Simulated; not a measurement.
`C[SiH](Cl)[SiH2]F` + H₂ → `F[SiH3]` + `C[SiH2]Cl` at 400 K and 1 bar (hydrogenolysis of the Si–Si bond).

Gas-phase electronic energies from the program, PBE0-D4/def2-TZVP geometries. CBS: MP2 limit from def2 TZ/QZ plus the TZ coupled-cluster correction, frozen cores. This one scheme is used for every species. Each species was taken in one conformer, which may not be the lowest.

| species | CCSD(T)/CBS energy (Eh) | H − E (kJ/mol) | S (J/(mol·K)) |
| --- | --- | --- | --- |
| `C[SiH](Cl)[SiH2]F` | -1179.51308 | 215.5 | 423.3 |
| H₂ | -1.17544 | 38.0 | 139.0 |
| `F[SiH3]` | -390.72345 | 88.0 | 253.9 |
| `C[SiH2]Cl` | -789.97638 | 169.2 | 322.9 |

H − E and S are ideal-gas, rigid-rotor, harmonic terms from PBE0-D4/def2-TZVP, for one conformer and one mirror image of each species. For small species the MP2-based limit differs from directly extrapolated CCSD(T) by up to some mEh (0.8 for H₂); such offsets cancel only in part. 1 Eh = 2625.50 kJ/mol, R = 8.31446 J/(mol·K).

**Question.** By hand: ΔE, ΔH, ΔS and ΔG.

**Answer.** ΔE = (-390.72345) + (-789.97638) − (-1179.51308) − (-1.17544) = -0.01131 Eh = -29.7 kJ/mol. Δ(H − E) = 88.0 + 169.2 − 215.5 − 38.0 = 3.7, so ΔH = -26.0 kJ/mol. ΔS = 253.9 + 322.9 − 423.3 − 139.0 = 14.5 J/(mol·K). ΔG = -26.0 − 400 × (14.5)/1000 = -31.8 kJ/mol.

**Question.** By hand: the equilibrium constant, and the temperature at which ΔG would vanish if ΔH and ΔS stayed fixed.

**Answer.** log₁₀ K = −ΔG/(RT ln 10) = 4.2. ΔH and −TΔS have one sign here, so there is no such temperature.

The number of gas molecules stays the same, so ΔS is small and ΔH decides. A doubt of 5 kJ/mol in ΔE shifts log₁₀ K by 0.7 here. Other conformers and mirror images would add mixing entropy, several J/(mol·K) or more a flexible species. Modes under 60 cm⁻¹, often nearly free rotors, make the harmonic entropy too high. These are equilibria of isolated gas molecules and say nothing of rates. Largest T1 diagnostic: 0.011 (customary marks: 0.02 for closed shells, 0.045 for open ones).

Wall times of runs on species here (2 to 11 atoms): PBE0-D4/def2-TZVP relaxation (4 runs), 0.15 to 37 s each; PBE0-D4/def2-TZVP vibrational analysis (4 runs), 0.15 s to 3.8 min each. They ran on 2 to 4 threads of Arm Neoverse V1 (where recorded). Some hosts were shared with other jobs. The program was a development build.
